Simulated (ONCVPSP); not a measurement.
Building the ONCV potential for plutonium (Pu) (PBE, scalar-relativistic).

The input file (ONCVPSP 4.0.1):

```
# ATOM AND REFERENCE CONFIGURATION
# atsym  z   nc   nv     iexc    psfile
  Pu 94.00   13    4        4      upf
#
#   n    l    f
    1    0    2.00
    2    0    2.00
    2    1    6.00
    3    0    2.00
    3    1    6.00
    3    2   10.00
    4    0    2.00
    4    1    6.00
    4    2   10.00
    4    3   14.00
    5    0    2.00
    5    1    6.00
    5    2   10.00
    5    3    6.00
    6    0    2.00
    6    1    6.00
    7    0    2.00
#
# PSEUDOPOTENTIAL AND OPTIMIZATION
# lmax
    3
#
#   l,   rc,      ep,       ncon, nbas, qcut
    0    2.65    0.00    3    8    5.40
    1    2.45    0.00    5   10    6.60
    2    2.50    0.29    5    8    3.70
    3    1.55    0.00    4    9   12.20
#
# LOCAL POTENTIAL
# lloc, lpopt,  rc(5),   dvloc0
    4    5    1.30    1.00
#
# VANDERBILT-KLEINMAN-BYLANDER PROJECTORs
# l, nproj, debl
    0    2    0.80
    1    1    2.70
    2    2    1.60
    3    3    2.90
#
# MODEL CORE CHARGE
# icmod, fcfact, rcfact
    0    0.00    0.00
#
# LOG DERIVATIVE ANALYSIS
# epsh1, epsh2, depsh
   -3.00    5.00    0.02
#
# OUTPUT GRID
# rlmax, drl
    6.00    0.01
#
# TEST CONFIGURATIONS
# ncnf
    4
# nvcnf
#   n    l    f
    4
    5    3    6.00
    6    0    2.00
    6    1    6.00
    7    0    1.00
#
    4
    5    3    6.00
    6    0    2.00
    6    1    6.00
    7    0    0.00
#
    4
    5    3    5.00
    6    0    2.00
    6    1    6.00
    7    0    0.00
#
    5
    5    3    6.00
    6    0    2.00
    6    1    6.00
    7    0    0.00
    7    1    2.00
#
```

Command:

```bash
oncvpsp.x < Pu.dat > Pu.out
```

Resulting log (shortened: citation, most of the input echo, consistency checks and plot data are left out):

```
ONCVPSP  (Optimized Norm-Conservinng Vanderbilt PSeudopotential)
scalar-relativistic version 4.0.1

#   n    l    f        energy (Ha)
    1    0    2.00    -4.4985009E+03
    2    0    2.00    -8.4799848E+02
    2    1    6.00    -6.9838958E+02
    3    0    2.00    -2.1554321E+02
    3    1    6.00    -1.7426227E+02
    3    2   10.00    -1.3980678E+02
    4    0    2.00    -5.5572438E+01
    4    1    6.00    -4.2110240E+01
    4    2   10.00    -2.9025507E+01
    4    3   14.00    -1.5305102E+01
    5    0    2.00    -1.2397600E+01
    5    1    6.00    -8.1951349E+00
    5    2   10.00    -3.8944468E+00
    5    3    6.00    -7.2479263E-02
    6    0    2.00    -1.8012602E+00
    6    1    6.00    -8.2249646E-01
    7    0    2.00    -1.4156597E-01

Reference configufation results
  iterations    33
  all-electron total energy (Ha)   -2.95710494D+04

Begin loop to  construct optimized pseudo wave functions
and semi-local pseudopoentials for all angular momenta

Calculating optimized projector #   1

 for l=   0

    Fraction of norm inside rc  0.987517
    Optimizing pswf for qcut=   5.41 a_B^-1,  ecut=  14.61 Ha
    Residual kinetic energy error=  4.08D-08 Ha

    Energy error per electron        Cutoff
         Ha          eV             Ha
         0.01000     0.27211        4.33
         0.00100     0.02721        8.00
         0.00010     0.00272       10.08
         0.00001     0.00027       11.54

Calculating optimized projector #   2

 for l=   0

    Fraction of norm inside rc  0.129474
    Optimizing pswf for qcut=   5.41 a_B^-1,  ecut=  14.61 Ha
    Residual kinetic energy error=  6.32D-08 Ha

    Energy error per electron        Cutoff
         Ha          eV             Ha
         0.01000     0.27211        2.48
         0.00100     0.02721        7.44
         0.00010     0.00272        9.94
         0.00001     0.00027       11.64

Calculating optimized projector #   1

 for l=   1

    Fraction of norm inside rc  0.869215
    Optimizing pswf for qcut=   6.60 a_B^-1,  ecut=  21.75 Ha
    Residual kinetic energy error=  2.44D-07 Ha

    Energy error per electron        Cutoff
         Ha          eV             Ha
         0.01000     0.27211        9.89
         0.00100     0.02721       13.68
         0.00010     0.00272       16.47
         0.00001     0.00027       18.65

WARNING wellstate: moderately localized bound state found for n= 6 l=  2
WARNING scattering state with energy  0.05000000
WARNING will be used for the first projector

   Wellstate for l =  2  n =  7
     eigenvalue =   0.0500
     asymptotic potential =   0.5500
     half-point radius = 27.6687

   Wellstate for l =  2  n =  8
     eigenvalue =   1.6500
     asymptotic potential =   2.1500
     half-point radius =  4.9380

Calculating optimized projector #   1

 for l=   2

    Fraction of norm inside rc  0.053346
    Optimizing pswf for qcut=   3.70 a_B^-1,  ecut=   6.86 Ha
    Residual kinetic energy error=  2.65D-05 Ha

    Energy error per electron        Cutoff
         Ha          eV             Ha
         0.01000     0.27211        2.24
         0.00100     0.02721        3.80
         0.00010     0.00272        5.31
         0.00001     0.00027       17.71

Calculating optimized projector #   2

 for l=   2

    Fraction of norm inside rc  0.140211
    Optimizing pswf for qcut=   3.70 a_B^-1,  ecut=   6.86 Ha
    Residual kinetic energy error=  4.08D-04 Ha

    Energy error per electron        Cutoff
         Ha          eV             Ha
         0.01000     0.27211        4.66
         0.00100     0.02721        5.93
         0.00010     0.00272       15.47
         0.00001     0.00027       31.63

   Wellstate for l =  3  n =  7
     eigenvalue =   2.8275
     asymptotic potential =   3.3275
     half-point radius =  3.3525

   Wellstate for l =  3  n =  8
     eigenvalue =   5.7275
     asymptotic potential =   6.2275
     half-point radius =  3.1121

Calculating optimized projector #   1

 for l=   3

    Fraction of norm inside rc  0.671563
    Optimizing pswf for qcut=  12.20 a_B^-1,  ecut=  74.36 Ha
    Residual kinetic energy error=  2.03D-06 Ha

    Energy error per electron        Cutoff
         Ha          eV             Ha
         0.01000     0.27211       42.22
         0.00100     0.02721       51.08
         0.00010     0.00272       58.22
         0.00001     0.00027       64.42

Calculating optimized projector #   2

 for l=   3

    Fraction of norm inside rc  0.091640
    Optimizing pswf for qcut=  12.20 a_B^-1,  ecut=  74.36 Ha
    Residual kinetic energy error=  1.91D-07 Ha

    Energy error per electron        Cutoff
         Ha          eV             Ha
         0.01000     0.27211       41.92
         0.00100     0.02721       51.93
         0.00010     0.00272       59.90
         0.00001     0.00027       66.29

Calculating optimized projector #   3

 for l=   3

    Fraction of norm inside rc  0.107309
    Optimizing pswf for qcut=  12.20 a_B^-1,  ecut=  74.36 Ha
    Residual kinetic energy error=  1.66D-06 Ha

    Energy error per electron        Cutoff
         Ha          eV             Ha
         0.01000     0.27211       46.29
         0.00100     0.02721       56.56
         0.00010     0.00272       64.19
         0.00001     0.00027       70.20

Construct Vanderbilt / Kleinmman-Bylander projectors

B matrix Hermiticity error, ll=   0
   1   2    1.5882E-04

  Orthonormal projector coefficients  1.0417E+01  1.1137E+00

B matrix Hermiticity error, ll=   2
   1   2    3.9312E-05

  Orthonormal projector coefficients  5.4855E+00  5.5899E-01

B matrix Hermiticity error, ll=   3
   1   2   -4.8899E-04
   1   3    7.5675E-04
   2   3    2.9271E-04

  Orthonormal projector coefficients -6.4567E+00 -2.8917E+00 -4.1937E-01

Pseudoatom total energy  -71.329852

Diagnostic tests using Vanderbilt-Kleinman-Bylander pseudopotentials
  1 or more projectors used as specified by nproj input data

   l    rcore       rmatch      e in        delta e   norm test  slope test

   0   2.6657035   2.7466401  -1.8012602   0.0000018   1.0002303   1.0002170
   0   2.6657035   2.7466401  -0.1415660   0.0000017   1.0000228   0.9999990

   1   2.4515464   2.5259807  -0.8224965  -0.0000011   1.0000008   1.0000045

   2   2.5109152   2.5871520   0.0500000   0.0000012   1.0000699   1.0000699
   2   2.5109152   2.5871520   1.6500000   0.0000099   1.0002587   1.0002587

   3   1.5559426   1.6031844  -0.0724793  -0.0000075   1.0001837   1.0001383
   3   1.5559426   1.6031844   2.8275207   0.0000738   1.0004847   1.0004847
   3   1.5559426   1.6031844   5.7275207   0.0001392   1.0005882   1.0005882

 Testing for bound ghosts
   n   l    E NL Schr. Eq   E Basis Diag.   E Cutoff

       0                       -2.712039     37.42  WARNING - GHOST(-)
   1   0       -1.801258       -1.801257     37.42
   2   0       -0.141564       -0.133147     37.42

       1                       -0.833428     65.95  WARNING - GHOST(-)
   2   1       -0.822498       -0.822493     65.95

   3   2       -0.048375       -0.038248     54.55

   4   3       -0.072487       -0.067626    252.25

 Testing for highly-localized positive-energy ghosts
       l    <radius>/rc     E Basis Diag.   E Cutoff

       2        0.768775        4.434463     54.55  WARNING - GHOST(+)

Test configuration 0

   n   l     f        eae           eps        diff
   1   0  2.0000-4498.50086023
   2   0  2.0000 -847.99848020
   2   1  6.0000 -698.38958404
   3   0  2.0000 -215.54320970
   3   1  6.0000 -174.26227361
   3   2 10.0000 -139.80677946
   4   0  2.0000  -55.57243803
   4   1  6.0000  -42.11024041
   4   2 10.0000  -29.02550677
   4   3 14.0000  -15.30510162
   5   0  2.0000  -12.39759996
   5   1  6.0000   -8.19513492
   5   2 10.0000   -3.89444682
   5   3  6.0000   -0.07247926   -0.07248678   -7.51D-06
   6   0  2.0000   -1.80126021   -1.80125842    1.79D-06
   6   1  6.0000   -0.82249646   -0.82249753   -1.06D-06
   7   0  2.0000   -0.14156597   -0.14156430    1.67D-06

    Total energies and differences
      AE_ref= -2.95710494D+04  AE_tst= -2.95710494D+04  dif=  0.00D+00
      PS_ref= -7.13298518D+01  PS_tst= -7.13298518D+01  dif= -2.29D-10
      PSP excitation error=  2.29D-10

Test configuration 1

psatom: WARNING lschvkbb convergence error n,l,iter=   2   1   3
ea(ii),et,emin,emax -8.224975E-01 -9.047473E-01 -9.047473E-01 -9.047473E-01
run_config: WARNING for fully non-local PS atom, stg. 1
 WARNING no output for configuration 2

Test configuration 2

psatom: WARNING lschvkbb convergence error n,l,iter=   2   1   3
ea(ii),et,emin,emax -8.224975E-01 -9.047473E-01 -9.047473E-01 -9.047473E-01
run_config: WARNING for fully non-local PS atom, stg. 1
 WARNING no output for configuration 3

Test configuration 3

psatom: WARNING lschvkbb convergence error n,l,iter=   4   3   3
ea(ii),et,emin,emax -7.248678E-02 -7.973545E-02 -7.973545E-02 -7.973545E-02
run_config: WARNING for fully non-local PS atom, stg. 1
 WARNING no output for configuration 4

Test configuration 4

psatom: WARNING lschvkbb convergence error n,l,iter=   2   1   3
ea(ii),et,emin,emax -8.224975E-01 -9.047473E-01 -9.047473E-01 -9.047473E-01
run_config: WARNING for fully non-local PS atom, stg. 1
 WARNING no output for configuration 5
```

Note: ghosts flagged at negative energy: s at -73.8 eV, p at -22.7 eV; GHOST(+) flagged for d at 120.7 eV. A true bound ghost makes a file unfit for plane-wave use.

The run took about 8.7 s on one core of a shared server CPU.
